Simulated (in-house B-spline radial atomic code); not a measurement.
Ionisation energies with and without relativity, with size and susceptibility from the Dirac run. Dirac energy differences include first-order Breit, QED and recoil terms. NIST's values go from ground level to ground level; the uncertainty of those that are theory runs from under 0.1 % in few-electron ions to several per cent in heavy many-electron ones. Computed with a radial B-spline atomic code at the basis-set limit: non-relativistic Hartree-Fock and Dirac-Hartree-Fock, averages of the configuration (point nuclei without relativity, finite nuclei with it).

```
 ion  configuration     configuration after  ionisation non-relativistic (eV)  ionisation Dirac Breit and QED (eV)  tabulated value (eV)  radius at density 0.001 (bohr)  diamagnetic susceptibility (10⁻⁶ cm³/mol)
Ac2+       [Rn] 7s1  [Xe] 4f14 5d10 6s2 6p6                            15.125                               16.598                17.436                           4.602                                    -54.848
Th2+   [Rn] 5f1 6d1                [Rn] 5f1                            17.783                               16.608                 18.32                           4.167                                    -50.204
Pa2+   [Rn] 5f2 6d1                [Rn] 5f2                            18.058                               16.920                  18.6                           4.122                                     -49.77
 U2+       [Rn] 5f4                [Rn] 5f3                            21.988                               16.232                  19.8                           3.834                                    -46.076
Np2+       [Rn] 5f5                [Rn] 5f4                            23.367                               17.276                  19.7                           3.782                                    -45.487
Pu2+       [Rn] 5f6                [Rn] 5f5                            24.706                               18.264                  21.1                           3.731                                    -44.876
Am2+       [Rn] 5f7                [Rn] 5f6                                 ?                                    ?                     ?                               ?                                          ?
Cm2+       [Rn] 5f8                [Rn] 5f7                            27.294                               20.104                  20.1                           3.638                                     -43.64
Bk2+       [Rn] 5f9                [Rn] 5f8                            28.551                               20.968                  21.6                           3.595                                    -43.029
Cf2+      [Rn] 5f10                [Rn] 5f9                            29.789                               21.800                  22.4                           3.554                                    -42.427
Es2+      [Rn] 5f11               [Rn] 5f10                            31.010                               22.602                  22.7                           3.516                                    -41.835
Fm2+      [Rn] 5f12               [Rn] 5f11                                 ?                                    ?                     ?                               ?                                          ?
Md2+      [Rn] 5f13               [Rn] 5f12                            33.406                               24.125                  24.3                           3.444                                    -40.687
No2+      [Rn] 5f14               [Rn] 5f13                                 ?                                    ?                     ?                               ?                                          ?
Lr2+  [Rn] 5f14 7s1               [Rn] 5f14                            17.361                               20.576                  21.8                           4.098                                    -45.374
```

Q: Fill in the row of Am2+.

A: ionisation non-relativistic (eV): 26.013; ionisation Dirac Breit and QED (eV): 19.205; tabulated value (eV): 21.7; radius at density 0.001 (bohr): 3.683; diamagnetic susceptibility (10⁻⁶ cm³/mol): -44.258.

Q: Fill in the row of Fm2+.

A: ionisation non-relativistic (eV): 32.215; ionisation Dirac Breit and QED (eV): 23.377; tabulated value (eV): 23.2; radius at density 0.001 (bohr): 3.479; diamagnetic susceptibility (10⁻⁶ cm³/mol): -41.255.

Q: Fill in the row of No2+.

A: ionisation non-relativistic (eV): 34.585; ionisation Dirac Breit and QED (eV): 24.848; tabulated value (eV): 25.8; radius at density 0.001 (bohr): 3.411; diamagnetic susceptibility (10⁻⁶ cm³/mol): -40.132.

Timing: 60 timed runs behind this took 0.1 to 3.3 s of wall time each (median 0.78 s), on one thread (processor not recorded).
